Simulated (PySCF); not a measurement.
Screening by computed properties: pick the candidate that meets the target.

Each SMILES stands for a single optimised conformer of the isolated species, non-relativistic unless stated. Electronic properties by PySCF.

Dipoles, sizes and rotational constants follow the conformer. The torsions of the flexible species, by atom-mapped SMILES:
- `[CH3:1][CH:2]([CH3:3])[C@@H:4]([CH3:5])[S@@:6]([CH3:7])=[O:8]`: C1–C2–C4–C5 179°, C2–C4–S6–C7 154°
- `[CH3:1][P:2]([CH2:3][SiH3:4])[c:5]1[cH:6][cH:7][cH:8][o:9]1`: C1–P2–C3–Si4 -66°, C1–P2–C5–C6 -147°
- `[CH3:1][CH2:2][P@H:3](=[O:4])[c:5]1[cH:6][cH:7][n:8][cH:9][cH:10]1`: C1–C2–P3–O4 57°, C2–P3–C5–C6 115°
- `[CH3:1][C@@H:2]1[CH2:3][CH:4]=[C:5]([Cl:6])[C+:7]1[CH2:8][F:9]`: C5–C7–C8–F9 174°
- `[CH2:1]=[CH:2][C:3](=[CH2:4])[O:5][CH:6]([CH3:7])[CH3:8]`: C1–C2–C3–C4 178°, C2–C3–O5–C6 180°, C3–O5–C6–C7 159°
- `[CH3:1][C:2]#[C:3][CH2:4][C@@H:5]([OH:6])[CH2:7][CH3:8]`: C3–C4–C5–O6 -63°, C4–C5–C7–C8 175°, H–O6–C5–C4 58°
- `[CH3:1][SiH2:2][Si@@H:3]([O:4][CH:5]=[O:6])[C:7]([F:8])([F:9])[F:10]`: C1–Si2–Si3–O4 99°, Si2–Si3–O4–C5 -49°, Si3–O4–C5–O6 2°, Si2–Si3–C7–F8 -172°

(1) Wanted: dipole moment between 1 D and 3.5 D (PBE0/pcSseg-1) and HOMO energy below -6.3 eV (PBE0/pcSseg-1), at GFN2-xTB geometries. Which candidate meets both?
A. `CC[P@H](=O)c1ccncc1`
B. `CP(C[SiH3])c1occc1`
C. `CC(C)[C@@H](C)[S@@](C)=O`
D. `Fc1cc2occc2s1`

(2) Wanted: HOMO–LUMO gap above 7 eV (PBE0/pcSseg-1) and smallest rotational constant below 0.8 GHz (GFN2-xTB), at GFN2-xTB geometries. Which candidate meets both?
A. `C[C@@H]1CC=C(Cl)[C+]1CF`
B. `CC#CC[C@@H](O)CC`
C. `CC(C)[C@@H](C)[S@@](C)=O`
D. `C[SiH2][Si@@H](OC=O)C(F)(F)F`
E. `Fc1cc2occc2s1`
F. `c1pcc(c(c1[SiH3])F)C`
G. `C=C(C=C)OC(C)C`

Answers

(1) A. Computed values:
```
                 species  dipole moment  HOMO energy
      CP(C[SiH3])c1occc1         0.79 D     -6.56 eV
           Fc1cc2occc2s1         1.57 D     -6.25 eV
     CC[P@H](=O)c1ccncc1         3.41 D     -7.63 eV
CC(C)[C@@H](C)[S@@](C)=O         3.57 D     -6.44 eV
```

(2) D. Computed values:
| species | HOMO–LUMO gap | smallest rotational constant |
| --- | --- | --- |
| C[C@@H]1CC=C(Cl)[C+]1CF | 4.37 eV | 0.746 GHz |
| c1pcc(c(c1[SiH3])F)C | 5.51 eV | 0.635 GHz |
| Fc1cc2occc2s1 | 5.64 eV | 0.861 GHz |
| C=C(C=C)OC(C)C | 5.89 eV | 1.088 GHz |
| CC(C)[C@@H](C)[S@@](C)=O | 7.39 eV | 1.004 GHz |
| C[SiH2][Si@@H](OC=O)C(F)(F)F | 7.82 eV | 0.517 GHz |
| CC#CC[C@@H](O)CC | 8.36 eV | 0.939 GHz |

Cost: 9 timed runs behind this (PBE0/pcSseg-1 NMR shielding; inputs of 12 to 22 atoms) needed 17 s to 2.3 min of wall time each (median 42 s), on one thread of various AMD EPYC, Arm Neoverse and Intel Xeon processors (where recorded). Some hosts were shared, so the times are rough.
